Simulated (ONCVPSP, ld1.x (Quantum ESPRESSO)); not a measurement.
**Hardness and transferability of assorted potentials**

Generated with ld1.x 7.5 (TM, RRKJ, ultrasoft, PAW), atompaw 4.2 or ONCVPSP 4.0.1. The cutoff is in Ry: for ld1.x and atompaw files where the sum of valence levels is converged to 10 mRy in a Bessel basis, for ONCV files where the hardest occupied wave has 1 mHa per electron of residual kinetic energy. The error is the largest all-electron minus pseudo excitation energy over each file’s own four to seven test configurations (ionisations up to +4, promotions, holes and added fractions of an electron), all of which were solved. The labels leave out finer settings (local radius, basis sizes, second energies), which also bear on the numbers. Spin-polarised tests are not counted. The rows are a selection from randomly drawn settings: files with unsolved tests, undetermined cutoffs or missed reference levels are left out.

A true bound ghost makes a file unfit for plane-wave use even where its test errors are small: the radial tests pick states by their node count and pass the ghost by.

| element | potential | cutoff (Ry) | largest error (meV) | bound ghosts |
| --- | --- | --- | --- | --- |
| Mg | ONCV, PBE, scalar-relativistic, rc 1.10/1.30/1.35 (spd), local smoothed, core correction no, reference 2s2 2p6 3s2, qcut 9.4/11.6/7.7, projectors 2/2/2 | 99 | +422 | none |
| S | ONCV, PW91, scalar-relativistic, rc 1.20/1.70/1.60 (spd), local smoothed, core correction yes, reference 3s2 3p4, qcut 6.8/5.1/5.7, projectors 2/3/2 | 151 | -155 | s |
| Ar | RRKJ, PBE, scalar-relativistic, rc 1.25/1.25/0.95 (spd), local p, core correction yes, reference 3s2 3p6 | 45 | +170 | none |
| Ni | TM, LDA (PZ), scalar-relativistic, rc 2.40/0.95/0.80 (spd), local d, core correction yes, reference 3p6 3d8 4s2 4p0 | 300 | -45 | s |
| Ge | ONCV, PW91, scalar-relativistic, rc 1.10/0.85/0.95/0.95 (spdf), local smoothed, core correction yes, reference 3s2 3p6 3d10 4s2 4p2, qcut 11.6/20.7/19.6/10.7, projectors 3/2/1/2 | 263 | -324 | none |
| Br | ONCV, BLYP, scalar-relativistic, rc 1.55/1.35 (sp), local smoothed, core correction yes, reference 4s2 4p4, qcut 5.2/6.6, projectors 3/1 | 25 | -169 | none |

Task: Fill in the row for Tc: TM, PBEsol, fully relativistic, rc 2.15/2.80/1.65 (spd), local smoothed, core correction yes, reference 4d5.5 5s1.5 5p0.

Result: cutoff 50 Ry, largest error -46 meV, bound ghosts: s.

Task: Fill in the row for Cm: ONCV, PBE, scalar-relativistic, rc 2.55/2.55/2.95/1.60 (spdf), local f, core correction no, reference 5f7 6s2 6p6 6d1 7s0.5, qcut 6/5/4.9/11.3, projectors 2/2/2/0.

Result: cutoff 96 Ry, largest error +7.2 meV, bound ghosts: s, p.

Cost: 8 timed runs behind this took 1.6 to 8.8 s of wall time each (median 5.4 s), on one thread (processor not recorded).
